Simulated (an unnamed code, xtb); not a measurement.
Two isomers of C3H6BF

Structure X is `BC1(F)CC1`, a singlet and structure Y is `B[C@@H]1C[C@@H]1F`, a singlet. Both are isolated molecules in the gas phase, relaxed with r2SCAN-D4/def2-SVP; the shapes shown needn't be the lowest conformers.

X (Å):

```xyz
11

C     1.2399    1.9179    0.9795
C     2.0040    0.5983    0.8537
C     0.8800    0.6880    1.8157
B     0.3166    2.3849   -0.1414
F     1.9333    2.8675    1.7016
H    -0.2823    1.5401   -0.7630
H     0.1854    3.5540   -0.4020
H     1.8896    0.0159   -0.0642
H     3.0199    0.6587    1.2539
H     1.1270    0.8098    2.8741
H    -0.0599    0.1715    1.6045
```

Y (Å):

```csv
atom,x (Å),y (Å),z (Å)
C,0.8144,1.9595,0.9449
C,1.3407,0.7631,1.8095
C,0.2371,0.5671,0.8648
B,1.8589,2.4623,-0.0577
F,0.4751,-0.1747,-0.2528
H,2.0979,3.6427,-0.1589
H,2.4889,1.6693,-0.7151
H,0.1962,2.6743,1.4997
H,1.1407,0.8001,2.8841
H,2.3109,0.3472,1.5228
H,-0.7861,0.4248,1.2320
```

Quicker runs give these differences E(Y) − E(X): GFN2-xTB +6.06 kJ/mol; HF/STO-3G −2.25 kJ/mol (at GFN2-xTB geometries); r2SCAN-D4/def2-SVP//GFN2-xTB +2.13 kJ/mol.

**Question.** Estimate which is lower in electronic energy at CCSD(T)/def2-SVP + ΔMP2/def2-TZVPP, and by roughly how much.

**Answer.** Too close to call at this level: CCSD(T)/def2-SVP + ΔMP2/def2-TZVPP gives E(Y) − E(X) = +0.88 kJ/mol.

How the difference moves with the method:

```tsv
level	geometry	E(Y) − E(X) (kJ/mol)	departure from the last row (kJ/mol)	job, with rough time for the two
GFN2-xTB	GFN2-xTB	+6.06	+5.18	optimisation
HF/STO-3G	GFN2-xTB	−2.25	−3.13	single point, 0.2 s
r2SCAN-D4/def2-SVP//GFN2-xTB	GFN2-xTB	+2.13	+1.25	single point, 1.7 s
r2SCAN-D4/def2-SVP	r2SCAN-D4/def2-SVP	+0.59	−0.29	optimisation, 21 s
HF/def2-SVP	r2SCAN-D4/def2-SVP	−2.71	−3.59	part of the CCSD(T) run
MP2/def2-SVP	r2SCAN-D4/def2-SVP	−2.71	−3.59	part of the CCSD(T) run
CCSD(T)/def2-SVP	r2SCAN-D4/def2-SVP	−1.72	−2.60	single point
CCSD(T)/def2-SVP + ΔMP2/def2-TZVPP	r2SCAN-D4/def2-SVP	+0.88		single point, 15 s
```

As drawn, both hold the same kinds of bond in the same numbers.

The largest departure from CCSD(T)/def2-SVP + ΔMP2/def2-TZVPP is that of GFN2-xTB, 5.18 kJ/mol. The last row adds to CCSD(T) the change of the MP2 difference between the two basis sets, here +2.60 kJ/mol.

With harmonic frequencies from r2SCAN-D4/def2-SVP (ideal gas, rigid rotor, one conformer each, 298.15 K, 1 atm): the zero-point term adds +1.82 kJ/mol; ΔH is +2.53 and ΔG +2.89 kJ/mol.

The correlated steps freeze 5 core orbitals. Mirror images aren't counted in ΔG. Codes used: unnamed code, xtb 6.7.1; the last row on 2 threads of Intel(R) Xeon(R) 6975P-C (Granite Rapids) on a shared host.
